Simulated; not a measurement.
Born–Oppenheimer molecular dynamics of ClF2HSi (5 atoms, charge 0, multiplicity 1). It starts at the highest image of a converged band. Of that band: Neighbouring images differ by up to 1.2 eV, so the band resolves the path poorly. A vibrational analysis at the climbing image gives one clearly imaginary mode, 809i cm⁻¹: a first-order saddle point.

Computed with an electronic-structure code, RKS PBE/def2-SVP.

```
ensemble                      : NVE (velocity Verlet)
time step                     : 0.5 fs
steps asked                   : 200
starting velocities drawn for : 100 K
seed                          : 11771
```

First frame:

```xyz
5
Properties=species:S:1:pos:R:3
Si 0.183 0.000 -0.436
Cl 1.196 0.000 1.849
H 1.647 0.000 0.294
F -0.799 1.298 -0.347
F -0.799 -1.298 -0.347
```

**Question.** What does the run give?

**Answer.** The run went to its last step.

| Quantity | Value |
| --- | --- |
| steps done | 200 |
| time covered | 100 fs |
| mean temperature over the second half | 1117 K |
| spread of the potential energy over the second half | 11.2 meV per atom |
| mean potential energy of the second half above the start | -78.9 meV per atom |

The conserved energy stayed within 0.2 meV per atom of its start (net change 0.069 meV per atom), so the integration is sound. The kinetic energy rose, since the run started high on the potential surface and went downhill. It ends in pieces (ClH + F2Si), so much of that is their flight and rotation, not heat. A run of 0.1 ps of so small a system gives no equilibrium averages. The orbitals stay closed-shell, which can raise the energy where a bond breaks towards radicals; this wasn't checked here.

**Question.** What happens to the structure?

**Answer.** Between its relaxed ends the band would form Cl2–H3 and break Si1–Cl2, Si1–H3. These pairs go: Cl2–H3 1.62 → 1.37 Å, Si1–Cl2 2.50 → 3.64 Å, Si1–H3 1.64 → 4.95 Å. In the last frame they stand as after the step (other bonds may differ from the relaxed reactants and products). It ends as ClH + F2Si. Pairs count as bonded within 1.25 times the sum of covalent radii (0.12 Å more for H–H). Another seed would give other details.

**Question.** How do temperature and energy run in time?

**Answer.** 
```csv
time (fs),T (K),potential energy less start (eV),conserved less start (meV/atom)
0,100,0.000,0.00
5,75,0.010,0.01
10,52,0.019,0.00
15,25,0.029,0.01
20,46,0.021,0.00
25,114,-0.005,0.01
30,272,-0.067,-0.04
35,353,-0.098,-0.01
40,483,-0.148,0.04
45,886,-0.305,-0.12
50,1162,-0.413,-0.15
55,1275,-0.456,-0.10
60,1317,-0.472,-0.08
65,1131,-0.399,0.07
70,1149,-0.406,0.11
75,1103,-0.389,0.02
80,1186,-0.422,-0.18
85,1130,-0.400,-0.17
90,1030,-0.361,-0.09
95,957,-0.333,-0.08
100,828,-0.282,0.07
```

The run took 4.1 min on 1 thread of AMD EPYC 7R43 64-Core Processor (Zen 3), on a shared host, peak memory 0.13 GiB.
